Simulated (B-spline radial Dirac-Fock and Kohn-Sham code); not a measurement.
# Subshell photoionisation cross sections of Pa⁺ against photon energy

System: the Pa⁺ ion, [Rn] 5f2 7s2.

Model: Dirac-Hartree-Slater photoionisation with all multipoles and Dirac-Fock thresholds. Program: an atomic code on a B-spline grid. Values are in kb per electron; a dash marks an energy below the computed threshold.

| hν (eV) | 3p3/2 | 4s | 5p3/2 | 5f7/2 | 6s |
| --- | --- | --- | --- | --- | --- |
| 62.6 | – | – | – | 2000 | 92.2 |
| 136 | – | – | – | 103 | 23.8 |
| 144 | – | – | – | 67.6 | 22.5 |
| 164 | – | – | – | 21.5 | 20.0 |
| 195 | – | – | – | 4.79 | 16.9 |
| 209 | – | – | – | 5.45 | 15.8 |
| 210 | – | – | – | 5.58 | 15.7 |
| 580 | – | – | 27.1 | 20.4 | 4.41 |
| 854 | – | – | 16.5 | 10.9 | 2.55 |
| 1050 | – | – | 12.3 | 7.13 | 1.88 |
| 1690 | – | 12.0 | 6.00 | 2.20 | 0.901 |
| 2130 | – | 9.19 | 4.11 | 1.15 | 0.625 |
| 2760 | – | 6.49 | 2.65 | 0.526 | 0.411 |
| 4730 | 15.4 | 2.89 | 0.983 | 0.0873 | 0.165 |
| 6300 | 9.13 | 1.79 | 0.555 | 0.0308 | 0.100 |
| 6310 | 9.10 | 1.78 | 0.553 | 0.0306 | 0.0998 |
| 12500 | 2.12 | 0.523 | 0.123 | 0.00208 | 0.0282 |
| 13700 | 1.71 | 0.439 | 0.0993 | 0.00142 | 0.0236 |
| 20400 | 0.641 | 0.202 | 0.0374 | 0.000259 | 0.0108 |
| 24700 | 0.390 | 0.137 | 0.0228 | 0.000112 | 0.00728 |
| 42400 | 0.0882 | 0.0439 | 0.00527 | 9.83e-06 | 0.00231 |
| 124000 | 0.00358 | 0.00371 | 0.000221 | 7.26e-08 | 0.000195 |
| 157000 | 0.00173 | 0.00210 | 0.000108 | 2.53e-08 | 0.000110 |

At 157000 eV the multipoles beyond E1 give 45.1 % of 3p3/2, 22.3 % of 4s, 44.7 % of 5p3/2, 81.0 % of 5f7/2, 22.4 % of 6s.

Run: 5.5 s of CPU time on 1 thread of Intel(R) Xeon(R) 6975P-C (shared host), peak memory 0.54 GiB.
